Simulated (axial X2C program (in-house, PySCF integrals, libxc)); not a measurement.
# FrC along the bond: HF, two-component

Computed with an axial X2C code built on PySCF integrals. Two-component (2c) means X2C with spin–orbit coupling and atomic mean-field two-electron Coulomb and Gaunt terms. Basis: Fr dyall-cv3z [16s18p12d6f1g], C dyall-v3z [7s6p2d1f] (cores contracted in-house); Gaussian nuclei, density fitting, unrestricted open shells. Masses: Fr 223.020 u, C 12.000 u.

State: Ω = 3/2 (⟨Sz⟩ = 1.50, ⟨Lz⟩ = 0.00 at HF). Dipoles are positive if C is the positive end.

Results along the bond:

```tsv
R (Å)	μ (D)	HOMO (eV)	LUMO (eV)
2.411	-7.394	-7.21	0.00
2.522	-8.078	-7.31	-0.05
2.605	-8.587	-7.34	-0.08
2.688	-9.092	-7.34	-0.11
2.771	-9.590	-7.28	-0.15
2.868	-10.163	-7.13	-0.19
2.965	-10.727	-6.99	-0.23
3.090	-11.440	-6.83	-0.28
3.242	-12.293	-6.66	-0.34
3.464	-13.500	-6.44	-0.44
```

Occupations by symmetry block were frozen at the best pattern of an incomplete PBE0 search. With several unpaired electrons one determinant need not be a pure state. This is the top spin component of a Σ state; components of lower Ω are not single determinants and can lie lower.

The calculation behind this (2 atoms in its input) took 12 s on one thread of Arm Neoverse V1. The host was shared with other jobs, which can slow a run.
